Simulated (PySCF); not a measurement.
PySCF job for C₃H₁₂Si₃, SMILES [SiH3][SiH2][SiH]1CCC1, HF/def2-TZVP. Geometry optimised at PBE0-D3(BJ)/def2-SVP. The structure was generated by enumeration, and PubChem lists no compound with its InChIKey, so it may never have been made. The values are those of a single conformer.

```python
import numpy as np
from pyscf import gto, scf, dft, lo
from pyscf.data import radii

mol = gto.M(
    atom='''
    Si   -0.94511270    2.21296620   -0.00000000
    Si    1.18209479    1.22515044    0.00000000
    Si    0.95752236   -1.10744719   -0.00000000
    C    -0.38693659   -1.72053284    1.19953743
    C    -1.36884755   -1.65307244    0.00000000
    C    -0.38693659   -1.72053284   -1.19953743
    H    -1.70712341    1.78060528   -1.21341788
    H    -0.85938409    3.70619503    0.00000000
    H    -1.70712340    1.78060528    1.21341789
    H     1.93200148    1.68845869   -1.21245182
    H     1.93200148    1.68845869    1.21245181
    H     2.30136759   -1.77250520   -0.00000001
    H    -0.66658311   -1.14860910    2.09547940
    H    -0.19029522   -2.76256647    1.50022238
    H    -1.89375496   -0.68329306    0.00000000
    H    -2.15096602   -2.43071713    0.00000001
    H    -0.19029522   -2.76256647   -1.50022238
    H    -0.66658311   -1.14860910   -2.09547940
    ''',
    basis='def2-TZVP',
    charge=0,
    spin=0,
    symmetry=True,
    max_memory=1600,
    verbose=4,
)
mf = scf.RHF(mol).density_fit(auxbasis='def2-universal-jkfit')
mf.conv_tol = 1e-10
mf.max_cycle = 100
mf.kernel()
mf.analyze()

dm = mf.make_rdm1()
dma, dmb = (dm[0], dm[1]) if dm.ndim == 3 else (dm / 2, dm / 2)
S, Zs, sl = mol.intor('int1e_ovlp'), mol.atom_charges(), mol.aoslice_by_atom()[:, 2:]
def atom_sum(d, blocks=sl):
    return np.array([d[p0:p1].sum() for p0, p1 in blocks])
pop = {'Mulliken': (atom_sum(np.diag(dma @ S)), atom_sum(np.diag(dmb @ S)))}
for name, c in (('lowdin', lo.orth_ao(mol, 'lowdin', pre_orth_ao=None)), ('meta_lowdin', lo.orth_ao(mol, 'meta_lowdin'))):
    c = S @ c
    pop[name] = (atom_sum(np.diag(c.T @ dma @ c)), atom_sum(np.diag(c.T @ dmb @ c)))
orbo = mf.mo_coeff[:, mf.mo_occ > 0]
c = S @ lo.vec_lowdin(lo.iao.iao(mol, orbo), S)
ref = lo.iao.reference_mol(mol).aoslice_by_atom()[:, 2:]
pop['IAO'] = (atom_sum(np.diag(c.T @ dma @ c), ref), atom_sum(np.diag(c.T @ dmb @ c), ref))
for name, (a, b) in pop.items():
    print(name, 'charges', (Zs - a - b).round(4), 'spin', (a - b).round(4))
PS, RS = (dma + dmb) @ S, (dma - dmb) @ S
mayer = np.array([[(PS[a:b, c:d] * PS[c:d, a:b].T + RS[a:b, c:d] * RS[c:d, a:b].T).sum() for c, d in sl] for a, b in sl])
c = S @ lo.orth_ao(mol, 'lowdin', pre_orth_ao=None)
wa, wb = c.T @ dma @ c, c.T @ dmb @ c
wiberg = np.array([[2 * (wa[a:b, e:f]**2 + wb[a:b, e:f]**2).sum() for e, f in sl] for a, b in sl])
for i in range(mol.natm):
    for j in range(i):
        if max(mayer[i, j], wiberg[i, j]) > 0.1:
            print(f'bond order {mol.atom_symbol(j)}{j + 1}-{mol.atom_symbol(i)}{i + 1}: Mayer {mayer[i, j]:.3f}, Wiberg (Lowdin) {wiberg[i, j]:.3f}')
# multipoles about the centre of nuclear charge
Zn = np.array([gto.charge(mol.atom_pure_symbol(i)) for i in range(mol.natm)])
O = Zn @ mol.atom_coords() / Zn.sum()
R = mol.atom_coords() - O
with mol.with_common_orig(O):
    r, rr = mol.intor('int1e_r'), mol.intor('int1e_rr').reshape(3, 3, mol.nao, mol.nao)
dip = (Zs @ R - np.einsum('xij,ij->x', r, dma + dmb)) * 2.541746473
q2 = np.einsum('a,ax,ay->xy', Zs, R, R) - np.einsum('xyij,ij->xy', rr, dma + dmb)
quad = (1.5 * q2 - 0.5 * np.trace(q2) * np.eye(3)) * 1.3450342
print('dipole / D', dip.round(4), 'traceless quadrupole (Buckingham) / D A', quad.round(4))
# charges fitted to the electrostatic potential on shells of 1.4 to 2.0 van der Waals radii
rv = radii.VDW[Zn]
leb = dft.LebedevGrid.MakeAngularGrid(50)[:, :3]
pts = np.vstack([p for s in (1.4, 1.6, 1.8, 2.0) for i in range(mol.natm) for p in [mol.atom_coord(i) + s * rv[i] * leb]
                 for p in [p[(np.linalg.norm(p[:, None] - mol.atom_coords(), axis=2) >= s * rv - 1e-6).all(1)]]])
A = 1 / np.linalg.norm(pts[:, None] - mol.atom_coords(), axis=2)
V = A @ Zs - np.hstack([np.einsum('gij,ij->g', mol.intor('int1e_grids', grids=p), dma + dmb) for p in np.array_split(pts, 40)])
n = mol.natm
esp = np.linalg.solve(np.block([[A.T @ A, np.ones((n, 1))], [np.ones((1, n)), np.zeros((1, 1))]]), np.r_[A.T @ V, mol.charge])[:n]
print('ESP charges', esp.round(4))
```

It prints:

```
PySCF version 2.14.0

[INPUT] verbose = 4
[INPUT] num. atoms = 18
[INPUT] num. electrons = 72
[INPUT] charge = 0
[INPUT] spin (= nelec alpha-beta = 2S) = 0
[INPUT] symmetry True subgroup None
[INPUT] Mole.unit = angstrom
[INPUT] Symbol           X                Y                Z      unit          X                Y                Z       unit  Magmom
[INPUT]  1 Si    -0.945112700000   2.212966200000   0.000000000000 AA   -1.786004159848   4.181900040919   0.000000000000 Bohr   0.0
[INPUT]  2 Si     1.182094790000   1.225150440000   0.000000000000 AA    2.233835406375   2.315198792990   0.000000000000 Bohr   0.0
[INPUT]  3 Si     0.957522360000  -1.107447190000   0.000000000000 AA    1.809455018547  -2.092771886519   0.000000000000 Bohr   0.0
[INPUT]  4 C     -0.386936590000  -1.720532840000   1.199537430000 AA   -0.731204182673  -3.251335855920   2.266797218865 Bohr   0.0
[INPUT]  5 C     -1.368847550000  -1.653072440000   0.000000000000 AA   -2.586746975782  -3.123854175667   0.000000000000 Bohr   0.0
[INPUT]  6 C     -0.386936590000  -1.720532840000  -1.199537430000 AA   -0.731204182673  -3.251335855920  -2.266797218865 Bohr   0.0
[INPUT]  7 H     -1.707123410000   1.780605280000  -1.213417880000 AA   -3.225995705734   3.364856315154  -2.293027467850 Bohr   0.0
[INPUT]  8 H     -0.859384090000   3.706195030000   0.000000000000 AA   -1.624000565909   7.003693570924   0.000000000000 Bohr   0.0
[INPUT]  9 H     -1.707123400000   1.780605280000   1.213417890000 AA   -3.225995686836   3.364856315154   2.293027486748 Bohr   0.0
[INPUT] 10 H      1.932001480000   1.688458690000  -1.212451820000 AA    3.650953669454   3.190724496742  -2.291201879030 Bohr   0.0
[INPUT] 11 H      1.932001480000   1.688458690000   1.212451810000 AA    3.650953669454   3.190724496742   2.291201860133 Bohr   0.0
[INPUT] 12 H      2.301367590000  -1.772505200000  -0.000000010000 AA    4.348954457050  -3.349549382367  -0.000000018897 Bohr   0.0
[...]
pop of  1 Si 5s           0.00017
pop of  1 Si 2px          1.99999
pop of  1 Si 2py          1.99999
pop of  1 Si 2pz          1.99999
pop of  1 Si 3px          0.87905
pop of  1 Si 3py          0.93539
pop of  1 Si 3pz          0.81709
pop of  1 Si 4px          0.00654
pop of  1 Si 4py          0.00690
pop of  1 Si 4pz          0.00562
pop of  1 Si 5px          0.00023
pop of  1 Si 5py          0.00034
pop of  1 Si 5pz          0.00021
pop of  1 Si 6px          0.00001
pop of  1 Si 6py          0.00003
pop of  1 Si 6pz          0.00000
pop of  1 Si 3dxy         0.00503
pop of  1 Si 3dyz         0.00312
pop of  1 Si 3dz^2        0.01489
pop of  1 Si 3dxz         0.00773
pop of  1 Si 3dx2-y2      0.01305
pop of  1 Si 4dxy         0.00159
pop of  1 Si 4dyz         0.00116
pop of  1 Si 4dz^2        0.00072
pop of  1 Si 4dxz         0.00234
pop of  1 Si 4dx2-y2      0.00100
pop of  1 Si 4f-3         0.00143
pop of  1 Si 4f-2         0.00024
pop of  1 Si 4f-1         0.00068
pop of  1 Si 4f+0         0.00015
pop of  1 Si 4f+1         0.00154
pop of  1 Si 4f+2         0.00007
pop of  1 Si 4f+3         0.00016
pop of  2 Si 1s           2.00000
pop of  2 Si 2s           1.99992
pop of  2 Si 3s           1.03591
pop of  2 Si 4s           0.00214
pop of  2 Si 5s           0.00015
pop of  2 Si 2px          1.99999
pop of  2 Si 2py          1.99999
pop of  2 Si 2pz          1.99999
pop of  2 Si 3px          0.75287
pop of  2 Si 3py          0.83805
pop of  2 Si 3pz          0.65932
pop of  2 Si 4px          0.00605
pop of  2 Si 4py          0.00568
pop of  2 Si 4pz          0.00501
pop of  2 Si 5px          0.00049
pop of  2 Si 5py          0.00024
pop of  2 Si 5pz          0.00039
pop of  2 Si 6px          0.00001
pop of  2 Si 6py          0.00002
pop of  2 Si 6pz          0.00000
pop of  2 Si 3dxy         0.00435
pop of  2 Si 3dyz         0.00153
pop of  2 Si 3dz^2        0.01248
pop of  2 Si 3dxz         0.01263
pop of  2 Si 3dx2-y2      0.01259
pop of  2 Si 4dxy         0.00259
pop of  2 Si 4dyz         0.00123
pop of  2 Si 4dz^2        0.00124
pop of  2 Si 4dxz         0.00192
pop of  2 Si 4dx2-y2      0.00223
pop of  2 Si 4f-3         0.00132
pop of  2 Si 4f-2         0.00009
pop of  2 Si 4f-1         0.00046
pop of  2 Si 4f+0         0.00004
pop of  2 Si 4f+1         0.00068
pop of  2 Si 4f+2         0.00024
pop of  2 Si 4f+3         0.00033
pop of  3 C 1s            1.99999
pop of  3 C 2s            1.06225
pop of  3 C 3s            0.00146
pop of  3 C 4s            0.00265
pop of  3 C 5s            0.00016
pop of  3 C 2px           1.14540
pop of  3 C 2py           1.12500
pop of  3 C 2pz           1.07620
pop of  3 C 3px           0.00255
pop of  3 C 3py           0.00220
pop of  3 C 3pz           0.00227
pop of  3 C 4px           0.00088
pop of  3 C 4py           0.00062
pop of  3 C 4pz           0.00064
pop of  3 C 3dxy          0.00114
pop of  3 C 3dyz          0.00134
pop of  3 C 3dz^2         0.00165
pop of  3 C 3dxz          0.00218
pop of  3 C 3dx2-y2       0.00176
pop of  3 C 4dxy          0.00020
pop of  3 C 4dyz          0.00059
pop of  3 C 4dz^2         0.00023
pop of  3 C 4dxz          0.00043
pop of  3 C 4dx2-y2       0.00045
pop of  3 C 4f-3          0.00023
pop of  3 C 4f-2          0.00030
pop of  3 C 4f-1          0.00043
pop of  3 C 4f+0          0.00011
pop of  3 C 4f+1          0.00022
pop of  3 C 4f+2          0.00077
pop of  3 C 4f+3          0.00006
pop of  4 C 1s            1.99999
pop of  4 C 2s            1.00951
pop of  4 C 3s            0.00191
pop of  4 C 4s            0.00095
pop of  4 C 5s            0.00004
pop of  4 C 2px           1.02352
pop of  4 C 2py           1.10051
pop of  4 C 2pz           0.99058
pop of  4 C 3px           0.00282
pop of  4 C 3py           0.00173
pop of  4 C 3pz           0.00180
pop of  4 C 4px           0.00042
pop of  4 C 4py           0.00053
pop of  4 C 4pz           0.00005
pop of  4 C 3dxy          0.00137
pop of  4 C 3dyz          0.00013
pop of  4 C 3dz^2         0.00168
pop of  4 C 3dxz          0.00271
pop of  4 C 3dx2-y2       0.00241
pop of  4 C 4dxy          0.00075
pop of  4 C 4dyz          0.00007
pop of  4 C 4dz^2         0.00048
pop of  4 C 4dxz          0.00025
pop of  4 C 4dx2-y2       0.00015
pop of  4 C 4f-3          0.00017
pop of  4 C 4f-2          0.00002
pop of  4 C 4f-1          0.00008
pop of  4 C 4f+0          0.00001
pop of  4 C 4f+1          0.00088
pop of  4 C 4f+2          0.00001
pop of  4 C 4f+3          0.00072
pop of  5 C 1s            1.99999
pop of  5 C 2s            1.06225
pop of  5 C 3s            0.00146
pop of  5 C 4s            0.00265
pop of  5 C 5s            0.00016
pop of  5 C 2px           1.14540
pop of  5 C 2py           1.12500
pop of  5 C 2pz           1.07620
pop of  5 C 3px           0.00255
pop of  5 C 3py           0.00220
pop of  5 C 3pz           0.00227
pop of  5 C 4px           0.00088
pop of  5 C 4py           0.00062
pop of  5 C 4pz           0.00064
pop of  5 C 3dxy          0.00114
pop of  5 C 3dyz          0.00134
pop of  5 C 3dz^2         0.00165
pop of  5 C 3dxz          0.00218
pop of  5 C 3dx2-y2       0.00176
pop of  5 C 4dxy          0.00020
pop of  5 C 4dyz          0.00059
pop of  5 C 4dz^2         0.00023
pop of  5 C 4dxz          0.00043
pop of  5 C 4dx2-y2       0.00045
pop of  5 C 4f-3          0.00023
pop of  5 C 4f-2          0.00030
pop of  5 C 4f-1          0.00043
pop of  5 C 4f+0          0.00011
pop of  5 C 4f+1          0.00022
pop of  5 C 4f+2          0.00077
pop of  5 C 4f+3          0.00006
pop of  6 H 1s            1.11806
pop of  6 H 2s            0.00245
pop of  6 H 3s            0.00092
pop of  6 H 2px           0.00135
pop of  6 H 2py           0.00043
pop of  6 H 2pz           0.00316
pop of  7 H 1s            1.11152
pop of  7 H 2s            0.00283
pop of  7 H 3s            0.00073
pop of  7 H 2px           0.00007
pop of  7 H 2py           0.00464
pop of  7 H 2pz           0.00008
pop of  8 H 1s            1.11806
pop of  8 H 2s            0.00245
pop of  8 H 3s            0.00092
pop of  8 H 2px           0.00135
pop of  8 H 2py           0.00043
pop of  8 H 2pz           0.00316
pop of  9 H 1s            1.10811
pop of  9 H 2s            0.00260
pop of  9 H 3s            0.00073
pop of  9 H 2px           0.00119
pop of  9 H 2py           0.00049
pop of  9 H 2pz           0.00275
pop of  10 H 1s           1.10811
pop of  10 H 2s           0.00260
pop of  10 H 3s           0.00073
pop of  10 H 2px          0.00119
pop of  10 H 2py          0.00049
pop of  10 H 2pz          0.00275
pop of  11 H 1s           1.12627
pop of  11 H 2s           0.00280
pop of  11 H 3s           0.00082
pop of  11 H 2px          0.00352
pop of  11 H 2py          0.00093
pop of  11 H 2pz          0.00011
pop of  12 H 1s           0.89821
pop of  12 H 2s           0.00398
pop of  12 H 3s           0.00174
pop of  12 H 2px          0.00012
pop of  12 H 2py          0.00032
pop of  12 H 2pz          0.00079
pop of  13 H 1s           0.89671
pop of  13 H 2s           0.00409
pop of  13 H 3s           0.00170
pop of  13 H 2px          0.00014
pop of  13 H 2py          0.00096
pop of  13 H 2pz          0.00020
pop of  14 H 1s           0.90978
pop of  14 H 2s           0.00391
pop of  14 H 3s           0.00173
pop of  14 H 2px          0.00059
pop of  14 H 2py          0.00083
pop of  14 H 2pz          0.00004
pop of  15 H 1s           0.90435
pop of  15 H 2s           0.00436
pop of  15 H 3s           0.00184
pop of  15 H 2px          0.00061
pop of  15 H 2py          0.00060
pop of  15 H 2pz          0.00007
pop of  16 H 1s           0.89671
pop of  16 H 2s           0.00409
pop of  16 H 3s           0.00170
pop of  16 H 2px          0.00014
pop of  16 H 2py          0.00096
pop of  16 H 2pz          0.00020
pop of  17 H 1s           0.89821
pop of  17 H 2s           0.00398
pop of  17 H 3s           0.00174
pop of  17 H 2px          0.00012
pop of  17 H 2py          0.00032
pop of  17 H 2pz          0.00079
 [note: PySCF takes these on meta-Lowdin orbitals]
 ** Mulliken atomic charges  **
charge of    0Si =      0.36595
charge of    1Si =      0.19667
charge of    2Si =      0.63781
charge of    3C =     -0.43434
charge of    4C =     -0.14628
charge of    5C =     -0.43434
charge of    6H =     -0.12637
charge of    7H =     -0.11989
charge of    8H =     -0.12637
charge of    9H =     -0.11586
charge of   10H =     -0.11586
charge of   11H =     -0.13446
charge of   12H =      0.09484
charge of   13H =      0.09619
charge of   14H =      0.08310
charge of   15H =      0.08817
charge of   16H =      0.09619
charge of   17H =      0.09484
Dipole moment(X, Y, Z, Debye): -0.06864, -0.62880, -0.00000
Mulliken charges [ 0.115   0.0822  0.3397 -0.3759 -0.1506 -0.3759 -0.0438 -0.0464 -0.0438
 -0.0419 -0.0419 -0.0658  0.1147  0.1086  0.1045  0.0978  0.1086  0.1147] spin [0. 0. 0. 0. 0. 0. 0. 0. 0. 0. 0. 0. 0. 0. 0. 0. 0. 0.]
lowdin charges [ 0.1554  0.0975  0.2546 -0.3425 -0.2659 -0.3425 -0.0515 -0.0534 -0.0515
 -0.0414 -0.0414 -0.048   0.1161  0.1282  0.1261  0.1158  0.1282  0.1161] spin [0. 0. 0. 0. 0. 0. 0. 0. 0. 0. 0. 0. 0. 0. 0. 0. 0. 0.]
meta_lowdin charges [ 0.366   0.1967  0.6378 -0.4343 -0.1463 -0.4343 -0.1264 -0.1199 -0.1264
 -0.1159 -0.1159 -0.1345  0.0948  0.0962  0.0831  0.0882  0.0962  0.0948] spin [0. 0. 0. 0. 0. 0. 0. 0. 0. 0. 0. 0. 0. 0. 0. 0. 0. 0.]
IAO charges [ 0.467   0.2537  0.7591 -0.5349 -0.2031 -0.5349 -0.1601 -0.1509 -0.1601
 -0.1461 -0.1461 -0.1638  0.123   0.124   0.1095  0.1166  0.124   0.123 ] spin [0. 0. 0. 0. 0. 0. 0. 0. 0. 0. 0. 0. 0. 0. 0. 0. 0. 0.]
bond order Si1-Si2: Mayer 0.962, Wiberg (Lowdin) 1.133
bond order Si2-Si3: Mayer 0.985, Wiberg (Lowdin) 1.051
bond order Si3-C4: Mayer 0.929, Wiberg (Lowdin) 1.060
bond order Si3-C5: Mayer 0.050, Wiberg (Lowdin) 0.347
bond order C4-C5: Mayer 0.927, Wiberg (Lowdin) 1.195
bond order Si3-C6: Mayer 0.929, Wiberg (Lowdin) 1.060
bond order C4-C6: Mayer -0.035, Wiberg (Lowdin) 0.198
bond order C5-C6: Mayer 0.927, Wiberg (Lowdin) 1.195
bond order Si1-H7: Mayer 0.958, Wiberg (Lowdin) 0.961
bond order Si1-H8: Mayer 0.974, Wiberg (Lowdin) 0.964
bond order Si1-H9: Mayer 0.958, Wiberg (Lowdin) 0.961
bond order Si2-H10: Mayer 0.955, Wiberg (Lowdin) 0.932
bond order Si2-H11: Mayer 0.955, Wiberg (Lowdin) 0.932
bond order Si3-H12: Mayer 0.966, Wiberg (Lowdin) 0.917
bond order C4-H13: Mayer 0.975, Wiberg (Lowdin) 0.893
bond order C4-H14: Mayer 0.962, Wiberg (Lowdin) 0.868
bond order C5-H15: Mayer 1.000, Wiberg (Lowdin) 0.854
bond order C5-H16: Mayer 0.974, Wiberg (Lowdin) 0.876
bond order C6-H17: Mayer 0.962, Wiberg (Lowdin) 0.868
bond order C6-H18: Mayer 0.975, Wiberg (Lowdin) 0.893
dipole / D [-0.0686 -0.6288 -0.    ] traceless quadrupole (Buckingham) / D A [[-2.0156  0.4708 -0.    ]
 [ 0.4708  0.6706 -0.    ]
 [-0.     -0.      1.345 ]]
ESP charges [ 0.2498  0.0927  0.5611 -0.6369  0.4027 -0.6369 -0.0741 -0.0871 -0.0741
 -0.0801 -0.0801 -0.1504  0.1458  0.1636 -0.0803 -0.0253  0.1636  0.1458]
```

The calculation finished and met its thresholds.

Cost: around 6 core-seconds (rough).
